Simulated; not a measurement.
C₂H₂Cl, doublet, at a GFN2-xTB geometry.

Input for the program:
Input:
```yaml
crystal:
  periodic: [false, false, false]
  atoms:
    - {symbol: C, position_ang: [-0.15812136, 0.84949158, 0.00022359]}
    - {symbol: C, position_ang: [0.97259348, 1.42818972, 0.01535444]}
    - {symbol: Cl, position_ang: [-0.33990486, -0.95740851, -0.00651845]}
    - {symbol: H, position_ang: [-1.13412407, 1.30084788, -0.01044600]}
    - {symbol: H, position_ang: [2.02567392, 1.30900905, 0.02779152]}
basis:
  gaussian:
    orbitals: def2-SVP
hamiltonian:
  xc: hse06
magnetization: {spin_polarized: true, initial_magnetization: 1}
```

Question: What does this run give for the total energy, number of basis functions, <S^2>?

Answer: 
| Quantity | Value |
|---|---|
| total energy | -537.0352 Eh |
| number of basis functions | 56 |
| <S^2> | 0.764 |
